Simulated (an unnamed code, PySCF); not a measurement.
Reaction (SMILES): Brc1ccco1 [2-bromofuran] -> Br atom + [c]1ccco1 (the Br-C bond at the site shown breaks; other sites are not compared here)
Each molecule is optimised on its own at B3LYP-D3(BJ)/def2-TZVP (unnamed code). Unstable Hartree-Fock reference: Brc1ccco1. Markedly spin-contaminated UHF reference, which strains HF, MP2 and, less, CCSD(T): [c]1ccco1.

Wanted: bond dissociation energy (enthalpy at 298 K, with B3LYP-D3(BJ) rigid-rotor harmonic-oscillator terms from PySCF), in eV. Correlated levels leave the core frozen unless marked. Open shells are spin-unrestricted. Spin-orbit coupling is left out. The frozen core is the preceding noble-gas configuration, with the filled d and f shells of earlier blocks. Non-relativistic. 

| level | program | bond dissociation energy (eV) |
|---|---|---|
| HF/6-31G* | unnamed code | 2.19 |
| revPBE/def2-TZVPD | unnamed code | 3.67 |
| PBE0/def2-QZVPP | unnamed code | 3.81 |
| HSE06-D3(BJ)/def2-TZVPD | unnamed code + dftd3 | 3.89 |
| B2GP-PLYP-D3(BJ)/def2-TZVPD | unnamed code + dftd3 | 3.88 |
| SCS-MP2/STO-3G | unnamed code | 4.83 |
